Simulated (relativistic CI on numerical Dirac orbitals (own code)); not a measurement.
# Sensitivity of the levels of Sg XXXII to α and to the nuclear radius

Computed by Dirac-Coulomb-Breit CI, KLI orbitals optimised for each configuration, derivatives by finite differences, unscaled Slater integrals, QED left out (own radial code, finite nucleus).

Configuration list (outside the closed core [Kr] 4d10 4f14): 5s2.5p6.5d7, 5s2.5p6.5d6.5f, 5s2.5p5.5d8, 5s2.5p4.5d9, 5s2.5p6.5d6.6s, 5s.5p6.5d8, 5s2.5p6.5d5.6s2, 5p6.5d9. Levels of other configurations are missing.

With x = (α/α₀)² − 1 an excitation energy changes as ω = ω₀ + qx; K = 2q/ω₀ is the relative enhancement. Terms are leading LS components, so labels can repeat. The field-shift factor is F = δν/δ⟨r²⟩ for the transition from the lowest level.

Lowest level 5s2.5p6.5d7 4F_9/2.

| Level | ω₀ (cm⁻¹) | q (cm⁻¹) | K | F (GHz/fm²) |
| --- | --- | --- | --- | --- |
| 5s2.5p6.5d7 2P_3/2 | 26876 | 577.9 | 0.043 | -0.795 |
| 5s2.5p6.5d7 2D_5/2 | 44910 | 4005 | 0.178 | 2.66 |
| 5s2.5p6.5d7 4F_7/2 | 204140 | 217300 | 2.13 | 56.4 |
| 5s2.5p6.5d7 4F_9/2 | 223033 | 214700 | 1.93 | 56.6 |
| 5s2.5p6.5d7 4P_3/2 | 225759 | 217400 | 1.93 | 59.2 |
| 5s2.5p6.5d7 4P_5/2 | 231959 | 219500 | 1.89 | 59.9 |
| 5s2.5p6.5d7 2P_1/2 | 234387 | 217400 | 1.86 | 54.6 |
| 5s2.5p6.5d7 2H_11/2 | 245876 | 215100 | 1.75 | 58.7 |
| 5s2.5p6.5d7 2F_7/2 | 259100 | 218400 | 1.69 | 60.6 |
| 5s2.5p6.5d7 2F_5/2 | 266881 | 213600 | 1.6 | 61.7 |
| 5s2.5p6.5d7 2D_3/2 | 309148 | 217500 | 1.41 | 63.4 |
| 5s2.5p6.5d7 4F_5/2 | 426530 | 432700 | 2.03 | 113 |
| 5s2.5p6.5d7 4P_3/2 | 435251 | 434700 | 2 | 112 |
| 5s2.5p6.5d7 4P_1/2 | 449295 | 435500 | 1.94 | 111 |
| 5s2.5p6.5d7 2H_9/2 | 452576 | 432500 | 1.91 | 116 |
| 5s2.5p6.5d7 2G_7/2 | 457376 | 430200 | 1.88 | 115 |
| 5s2.5p6.5d7 2D_5/2 | 514488 | 434000 | 1.69 | 117 |
| 5s2.5p6.5d7 2D_3/2 | 665411 | 651800 | 1.96 | 167 |
| 5s2.5p5.5d8 4G°_11/2 | 1381188 | 283000 | 0.41 | 199 |
| 5s2.5p5.5d8 4F°_9/2 | 1386321 | 188000 | 0.271 | 188 |
| 5s2.5p5.5d8 2D°_5/2 | 1391169 | 260600 | 0.375 | 197 |
| 5s2.5p5.5d8 2P°_1/2 | 1400977 | 214600 | 0.306 | 191 |
| 5s2.5p5.5d8 4D°_7/2 | 1403575 | 92810 | 0.132 | 178 |

At this charge energies of transitions that change n are usually good to better than 1 %, and those within a shell (Δn = 0) to a few per cent. Terms inside the open d or f shell come out 10 to 20 % too wide with unscaled integrals.
